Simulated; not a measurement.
`C=C[CH2][GeH]([F])[F]` + CH₃SH → `C[S][GeH]([F])[F]` + `C=CC` at 600 K and 1 bar (ligand exchange at a Ge–C bond).

Gas-phase electronic energies from the program, PBE0-D4/def2-TZVP geometries. CCSD(T)/CBS is the MP2 limit (def2-TZVPP, def2-QZVPP) plus CCSD(T) − MP2 in def2-TZVPP, frozen cores. This one scheme is used for every species. For Ge outer-core shells are correlated without core-valence functions, which leaves a few kJ/mol of doubt a bond. Scalar relativity is left out up to krypton. Each species was taken in one conformer, which may not be the lowest.

```tsv
species	CCSD(T)/CBS energy (Eh)	H − E (kJ/mol)	S (J/(mol·K))
`C=C[CH2][GeH]([F])[F]`	-2393.53011	288.6	483.8
CH₃SH	-438.22835	152.3	296.8
`C[S][GeH]([F])[F]`	-2714.02980	197.8	460.5
`C=CC`	-117.74610	248.6	323.1
```

H − E and S are ideal-gas, rigid-rotor, harmonic terms from PBE0-D4/def2-TZVP, for one conformer and one mirror image of each species. 1 Eh = 2625.50 kJ/mol, R = 8.31446 J/(mol·K).

**Question.** By hand: ΔE, ΔH, ΔS and ΔG.

**Answer.** ΔE = (-2714.02980) + (-117.74610) − (-2393.53011) − (-438.22835) = -0.01744 Eh = -45.8 kJ/mol. Δ(H − E) = 197.8 + 248.6 − 288.6 − 152.3 = 5.5, so ΔH = -40.3 kJ/mol. ΔS = 460.5 + 323.1 − 483.8 − 296.8 = 3.0 J/(mol·K). ΔG = -40.3 − 600 × (3.0)/1000 = -42.1 kJ/mol.

**Question.** By hand: the equilibrium constant, and the temperature at which ΔG would vanish if ΔH and ΔS stayed fixed.

**Answer.** log₁₀ K = −ΔG/(RT ln 10) = 3.7. ΔH and −TΔS have one sign here, so there is no such temperature.

The number of gas molecules stays the same, so ΔS is small and ΔH decides. A doubt of 5 kJ/mol in ΔE shifts log₁₀ K by 0.4 here. Other conformers and mirror images would add mixing entropy, several J/(mol·K) or more a flexible species. Modes under 60 cm⁻¹, often nearly free rotors, make the harmonic entropy too high. These are equilibria of isolated gas molecules and say nothing of rates. Largest T1 diagnostic: 0.012 (customary marks: 0.02 for closed shells, 0.045 for open ones).

ΔS is within the doubt of such terms, so its sign, and with it that verdict, could turn.

Wall-clock times of runs on species here (6 to 12 atoms): PBE0-D4/def2-TZVPP single point (4 runs), 0.35 to 2.7 s each on 2 to 4 threads, plus one NVIDIA H100 GPU for one of the runs; CCSD(T)/def2-TZVPP single point (4 runs), 1.4 s to 2.6 min each on 2 to 4 threads, plus one NVIDIA H100 GPU for one of the runs; CCSD(T)/def2-QZVPP single point, 14 s on 4 threads; PBE0-D4/def2-TZVP vibrational analysis (4 runs), 7.5 s to 2.4 min each on 2 to 4 threads, plus one NVIDIA H100 GPU for one of the runs. The processor was Intel Xeon 6975P-C (where recorded). Some hosts and some GPUs were shared with other jobs. The program was a development build.
